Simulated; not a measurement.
One change: `[F][Sn]([F])([F])[Br]` becomes `C[N](C)[Sn]([F])([F])[F]`.

PBE0-D4/def2-TZVP geometries, multiplicity 1. Each molecule was computed in one conformer, which needn't be the lowest.

Elements past krypton have def2 core potentials. Scalar relativity is left out up to krypton. Spin–orbit coupling is left out; it splits and shifts lone-pair levels of the heavy atoms by tenths of an eV.

```
                                                                                  property  `[F][Sn]([F])([F])[Br]`
ideal-gas entropy at 298 K and 1 bar (rigid rotor, harmonic PBE0-D4/def2-TZVP) / J/(mol·K)                      359
                                                        HOMO energy (PBE0/def2-TZVPP) / eV                    -9.94
                                                       HOMO–LUMO gap (PBE/def2-TZVPP) / eV                     4.18
                                                        LUMO energy (PBE0/def2-TZVPP) / eV                    -3.44
                                                         LUMO energy (PBE/def2-TZVPP) / eV                    -4.36
                                                     LUMO energy (ωB97M-V/def2-TZVPP) / eV                    -1.34
```

Problem. What does the change do to each property? (An estimate is asked.)

Solution. Computed: 
```tsv
property	`C[N](C)[Sn]([F])([F])[F]`	shift
ideal-gas entropy at 298 K and 1 bar (rigid rotor, harmonic PBE0-D4/def2-TZVP) / J/(mol·K)	428	69
HOMO energy (PBE0/def2-TZVPP) / eV	-7.46	2.48
HOMO–LUMO gap (PBE/def2-TZVPP) / eV	2.79	-1.39
LUMO energy (PBE0/def2-TZVPP) / eV	-2.29	1.15
LUMO energy (PBE/def2-TZVPP) / eV	-3.29	1.07
LUMO energy (ωB97M-V/def2-TZVPP) / eV	-0.20	1.14
```

With PBE0 the HOMO rises by 2.48 eV and the LUMO rises by 1.15 eV, so the gap narrows by about 1.33 eV. PBE moves the HOMO by 2.47 eV and ωB97M-V by 2.42 eV. The zero-point energy changes by 212.6 kJ/mol with +24 modes. Modes under 60 cm⁻¹, often nearly free rotors, make the harmonic entropy too high.

Wall-clock times of runs on species here (5 to 13 atoms): PBE0-D4/def2-TZVPP single point (2 runs), 2.8 to 10 s each on 2 to 4 threads, plus one NVIDIA H100 GPU for one of the runs; PBE0-D4/def2-TZVP vibrational analysis (2 runs), 88 s to 1.9 min each on 2 to 4 threads, plus one NVIDIA H100 GPU for one of the runs. They ran on AMD EPYC 7R13 or Arm Neoverse V1. The hosts and some GPUs were shared with other jobs. The program was a development build.
